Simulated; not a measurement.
Isolated molecules relaxed with PBE0-D4/def2-TZVP; ΔE leaves out vibrations. CCSD(T)/CBS adds triple-zeta CCSD(T) − MP2 to the extrapolated MP2 energy (def2 sets, frozen cores). Functionals use def2-TZVPP. For Br outer-core shells are correlated without core-valence functions, which leaves a few kJ/mol of doubt a bond. Scalar relativity is left out up to krypton. Each species was taken in one conformer, which may not be the lowest.

Reaction (redistribution): `[CH3][Al]([OH])[Br]` + `O[B-]1(Cl)OC(C(F)(F)F)=CC(C(F)(F)F)=[O+]1` → `[OH][Al]([Cl])[Br]` + `C[B-]1(O)OC(C(F)(F)F)=CC(C(F)(F)F)=[O+]1`

Question: Is it downhill or uphill in electronic energy at CCSD(T)/CBS, and by how much? (Best estimate.)

Answer: The calculation gave: Downhill: ΔE = -14.6 kcal/mol.

Question: What do these levels give: LDA (SPW92), B97M-V, PBE0-D4, CAM-B3LYP-D4, B2PLYP, SCS-MP2/def2-QZVPP? (An estimate is asked.)

Answer: Computed: LDA (SPW92) -10.5, B97M-V -13.7, PBE0-D4 -12.6, CAM-B3LYP-D4 -13.5, B2PLYP -13.9, SCS-MP2/def2-QZVPP -15.0 kcal/mol.

Largest T1 diagnostic among the species: 0.015.

From BLYP to BHLYP (50 % exact exchange), in def2-TZVPP and without D4, ΔE moves by −1.8 kcal/mol. In def2-TZVPP, CCSD(T) changes the Hartree–Fock value by +1.3 kcal/mol (the triples alone add +0.4 kcal/mol) and MP2 changes it by +1.3 kcal/mol. Leaving LDA and LC-ωPBE aside and taking each functional with its dispersion term where it has one, the values, not all of them listed here, spread over 2.6 kcal/mol, from BHLYP-D4 to PBE-D4. LDA lies +1.2 kcal/mol from PBE without D4.

Wall-clock times of runs on species here (5 to 21 atoms): PBE0-D4/def2-TZVPP single point (4 runs), 2.1 to 6 s each on 2 to 11 threads, plus one NVIDIA H100 GPU for 2 of the runs; PBE0-D4/def2-TZVP vibrational analysis (2 runs), 80 s to 2.7 min each on 2 to 4 threads. They ran on AMD EPYC 7R13 or Arm Neoverse V2 (where recorded). Some hosts were shared, so the times are rough. The program was a development build.
